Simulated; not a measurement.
Species: CH$_{6}$GeSi, SMILES `C=[SiH][GeH3]` (charge 0, multiplicity 1).

**Question.** Give a relaxed geometry from PBE0-D3(BJ)/def2-TZVP.

**Answer.** Several could match; the one computed here: the end point of this relaxation (other conformers can exist; outside a Z-matrix the atoms follow the SMILES, hydrogens last).
Z-matrix (Å, degrees):
```
Si
C 1 1.7054
H 2 1.0842 1 121.75
H 2 1.0845 3 115.52 1 179.98
H 1 1.4838 2 120.06 3 179.97
Ge 1 2.3623 5 117.98 2 179.98
H 6 1.5350 1 108.51 5 179.97
H 6 1.5372 7 109.33 1 -120.94
H 6 1.5372 7 109.33 8 -118.15
```
